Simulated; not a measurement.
`C[O][Al]([OH])[O][SiH3]`. Charge 0, multiplicity 1.

```xyz
13

C    -1.737    1.496   -1.025
O    -1.152    0.296   -1.444
Al    0.005   -0.728   -0.791
O     0.463   -2.124   -1.618
O     0.719   -0.385    0.684
Si    1.622   -0.419    2.032
H    -1.549    2.283   -1.763
H    -2.821    1.373   -0.934
H    -1.351    1.837   -0.058
H     0.084   -2.357   -2.464
H     1.278    0.744    2.892
H     1.369   -1.669    2.798
H     3.068   -0.348    1.692
```

Problem. List the harmonic frequencies (cm⁻¹, unscaled) at PBE0-D4/def2-TZVP. (Estimate.)

Solution. The program gave: 13, 31, 62, 77, 96, 106, 223, 284, 293, 352, 499, 640, 734, 735, 766, 908, 955, 959, 992, 1155, 1180, 1191, 1233, 1487, 1496, 1502, 2215, 2215, 2220, 3011, 3076, 3084, 3965.

Wall time of a run on this molecule: PBE0-D4/def2-TZVP vibrational analysis, 93 s. It ran on one NVIDIA H100 GPU, with 2 threads of AMD EPYC 7R13. Shared host and GPU; development build.
